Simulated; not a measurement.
`COCCF` and `BCCOC` differ in one atom or group.

PBE0-D4/def2-TZVP geometries, multiplicity 1. Each molecule was computed in one conformer, which needn't be the lowest.

```tsv
property	`COCCF`
HOMO energy (ωB97M-V/def2-TZVPP) / eV	-9.90
LUMO energy (PBE/def2-TZVPP) / eV	0.66
HOMO–LUMO gap (PBE0/def2-TZVPP) / eV	9.00
LUMO energy (PBE0/def2-TZVPP) / eV	1.51
HOMO energy (PBE/def2-TZVPP) / eV	-5.89
HOMO energy (PBE0/def2-TZVPP) / eV	-7.49
```

(1) What does the change do to each property? (Best estimate.)

Results:

(1) The program gave:
```json
{"property": "HOMO energy (ωB97M-V/def2-TZVPP) / eV", "`BCCOC`": "-9.84", "shift": "0.06"}
{"property": "LUMO energy (PBE/def2-TZVPP) / eV", "`BCCOC`": "-2.40", "shift": "-3.06"}
{"property": "HOMO–LUMO gap (PBE0/def2-TZVPP) / eV", "`BCCOC`": "6.05", "shift": "-2.95"}
{"property": "LUMO energy (PBE0/def2-TZVPP) / eV", "`BCCOC`": "-1.37", "shift": "-2.88"}
{"property": "HOMO energy (PBE/def2-TZVPP) / eV", "`BCCOC`": "-5.86", "shift": "0.03"}
{"property": "HOMO energy (PBE0/def2-TZVPP) / eV", "`BCCOC`": "-7.42", "shift": "0.07"}
```

With PBE0 the HOMO rises by 0.07 eV and the LUMO falls by 2.88 eV, so the gap narrows by about 2.95 eV. PBE moves the HOMO by 0.03 eV and ωB97M-V by 0.06 eV. The zero-point energy changes by 42.8 kJ/mol with +6 modes.

Positive LUMOs are unbound, so they and the gaps depend on the basis.

Wall-clock times of runs on species here (12 to 14 atoms): PBE0-D4/def2-TZVPP single point (2 runs), 2.3 s each; B97M-V/def2-TZVPP single point (2 runs), 6.5 to 8 s each; PBE0-D4/def2-TZVP relaxation (2 runs), 18 to 22 s each; PBE0-D4/def2-TZVP vibrational analysis (2 runs), 2.2 to 2.5 min each. They ran on 4 threads of Arm Neoverse V1 or Intel Xeon at 2.6 GHz. The hosts were shared, and the program was a development build.
